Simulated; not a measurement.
Species: Ru4+. Configuration: [Kr] 4d3 5d1 (not the ground configuration). All-electron calculation, scalar-relativistic Kohn-Sham, PBEsol, spin-polarised, spherical densities, finite nucleus; open shells are filled with parallel spins first (spin-orbit coupling, left out, can overturn this in heavy ions); Fermi nuclear charge, rms radius 4.4809 fm. Program: a radial shooting solver on a logarithmic mesh with Libxc functionals.

Normalised radial functions P(r) = r R(r), r in bohr:

r           4d up    5d up
0.004858   0.0001   0.0000
0.006479   0.0002   0.0001
0.008642   0.0005   0.0002
0.01162    0.0011   0.0005
0.0155     0.0024   0.0011
0.02067    0.0053   0.0023
0.02757    0.0113   0.0050
0.03677    0.0233   0.0103
0.04904    0.0464   0.0205
0.06593    0.0894   0.0395
0.08794    0.1583   0.0699
0.1173     0.2573   0.1134
0.1564     0.3740   0.1643
0.2086     0.4673   0.2037
0.2805     0.4647   0.1986
0.3741     0.2940   0.1168
0.499     -0.0558  -0.0442
0.6656    -0.4947  -0.2339
0.8877    -0.8477  -0.3508
1.193     -0.9457  -0.2815
1.592     -0.7576  -0.0020
2.123     -0.4349   0.3719
2.832     -0.1708   0.6265
3.777     -0.0417   0.5812
5.078     -0.0048   0.2961
6.773     -0.0002   0.0811
9.033     0.0000   0.0098

4d up: eigenvalue -59.968 eV, 1 radial node at r = 0.480 bohr, <r> = 1.32 bohr, 90 % of the charge inside 2.00 bohr. 5d up: eigenvalue -24.293 eV, 2 radial nodes at r = 0.466, 1.59 bohr, <r> = 3.32 bohr, 90 % of the charge inside 4.71 bohr.

Cost: the run behind this took 0.14 s of wall time on one thread (processor not recorded).
